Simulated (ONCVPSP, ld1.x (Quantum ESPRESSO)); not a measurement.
## Pseudopotentials across the periodic table

Generated with ld1.x 7.5 (TM, RRKJ, ultrasoft, PAW), atompaw 4.2 or ONCVPSP 4.0.1. The cutoff is in Ry: for ld1.x and atompaw files where the sum of valence levels is converged to 10 mRy in a Bessel basis, for ONCV files where the hardest occupied wave has 1 mHa per electron of residual kinetic energy. The error is the largest all-electron minus pseudo excitation energy over each file’s own four to seven test configurations (ionisations up to +4, promotions, holes and added fractions of an electron), all of which were solved. The labels leave out finer settings (local radius, basis sizes, second energies), which also bear on the numbers. Spin-polarised tests are not counted. The rows are a selection from randomly drawn settings: files with unsolved tests, undetermined cutoffs or missed reference levels are left out.

A true bound ghost makes a file unfit for plane-wave use even where its test errors are small: the radial tests pick states by their node count and pass the ghost by.

```tsv
element	potential	cutoff (Ry)	largest error (meV)	bound ghosts
P	ONCV, PBE, fully relativistic, rc 0.90/0.90/0.60 (spd), local smoothed, core correction yes, reference 2s2 2p6 3s2 3p2, qcut 11.4/19.1/11.5, projectors 2/2/2	240	-522	none
Ar	ONCV, PBE, scalar-relativistic, rc 1.20/1.25/1.00 (spd), local smoothed, core correction yes, reference 3s2 3p6, qcut 7/5.5/10.3, projectors 2/2/2	40	+48	none
Mo	TM, PBE, fully relativistic, rc 2.25/3.25/1.40 (spd), local s, core correction yes, reference 4d5 5s1 5p0	45	-1810	none
Sb	ONCV, PBE, scalar-relativistic, rc 1.50/1.50/1.55 (spd), local smoothed, core correction yes, reference 4s2 4p6 4d10 5s2 5p3, qcut 10.4/10.4/8.7, projectors 2/2/1	66	+38	none
Er	ONCV, PBE, scalar-relativistic, rc 1.60/2.00/2.30 (spd), local smoothed, core correction yes, reference 5s2 5p6 5d1 6s1 6p1, qcut 5.9/8.6/3.9, projectors 2/2/2	46	-220	none
Hg	ultrasoft, PBE, scalar-relativistic, rc 2.20/3.35/2.15 (spd), local smoothed, core correction yes, reference 5d10 6s1 6p1	25	-58	none
Ra	TM, BLYP, scalar-relativistic, rc 3.65/2.80/3.55 (spd), local s, core correction yes, reference 6p6 6d0 7s2 7p0	15	-506	none
```

Task: Fill in the row for Se: ONCV, revPBE, scalar-relativistic, rc 1.15/1.35/0.85 (spd), local smoothed, core correction yes, reference 3d10 4s2 4p3, qcut 6.6/6.9/17.8, projectors 3/2/1.

Result: cutoff 270 Ry, largest error -901 meV, bound ghosts: s, p.

Task: Fill in the row for Mn: ONCV, LDA (Perdew-Wang 92), scalar-relativistic, rc 2.15/2.15/1.45/1.90 (spdf), local smoothed, core correction yes, reference 3d6 4s1, qcut 3.1/3.1/9.9/6.7, projectors 2/2/2/2.

Result: cutoff 82 Ry, largest error -106 meV, bound ghosts: none.

Cost: 9 timed runs behind this took 2.2 to 9.4 s of wall time each (median 5 s), on one thread (processor not recorded).
